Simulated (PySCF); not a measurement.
Delta-SCF ions had no search for a lower state. 

Cartesian coordinates (Å):
```xyz
41

Si     0.2770     3.3035    -0.0016
Si     1.5407     2.3512     1.7572
Si     1.0567     2.3901    -2.0400
Si     2.8023     0.8733    -1.5409
Si     3.1016     0.8492     0.8058
Si    -1.9781     2.6456     0.2792
Si     0.0668     1.1048     3.1251
Si    -2.1080     1.2867     2.2115
Si    -0.7165     1.1676    -3.0190
Si    -2.5921     1.3255    -1.5856
Si     2.1080    -1.2867    -2.2116
Si    -0.0668    -1.1048    -3.1251
Si     2.5922    -1.3255     1.5856
Si     1.9782    -2.6455    -0.2792
Si     0.7166    -1.1676     3.0190
Si    -2.8023    -0.8733     1.5409
Si    -1.0566    -2.3901     2.0400
Si    -3.1016    -0.8493    -0.8058
Si    -1.5407    -2.3512    -1.7572
Si    -0.2770    -3.3034     0.0016
H      0.4026     4.8011    -0.0022
H      2.2392     3.4172     2.5538
H      1.5356     3.4736    -2.9648
H      4.0728     1.2691    -2.2395
H      4.5077     1.2342     1.1712
H     -2.8750     3.8449     0.4058
H      0.0970     1.6055     4.5418
H     -3.0637     1.8699     3.2141
H     -1.0415     1.6969    -4.3876
H     -3.7672     1.9264    -2.3046
H      3.0637    -1.8699    -3.2142
H     -0.0970    -1.6056    -4.5418
H      3.7672    -1.9264     2.3046
H      2.8750    -3.8449    -0.4058
H      1.0415    -1.6969     4.3876
H     -4.0728    -1.2691     2.2396
H     -1.5357    -3.4736     2.9649
H     -4.5077    -1.2343    -1.1711
H     -2.2392    -3.4172    -2.5539
H     -0.4026    -4.8011     0.0022
Cl     0.0000     0.0000     0.0000
```
Charge -1, spin multiplicity 1.

### Question
Give the vertical detachment energy (Delta-SCF), HOMO and total energy at the level PySCF with ωB97X-D3(BJ)/def2-SVPD // B3LYP-D3(BJ)/def2-SVP.

### Answer

```yaml
vertical detachment energy (Delta-SCF): 5.84 eV
HOMO: -6.16 eV
total_energy: -6261.3079 Ha
```
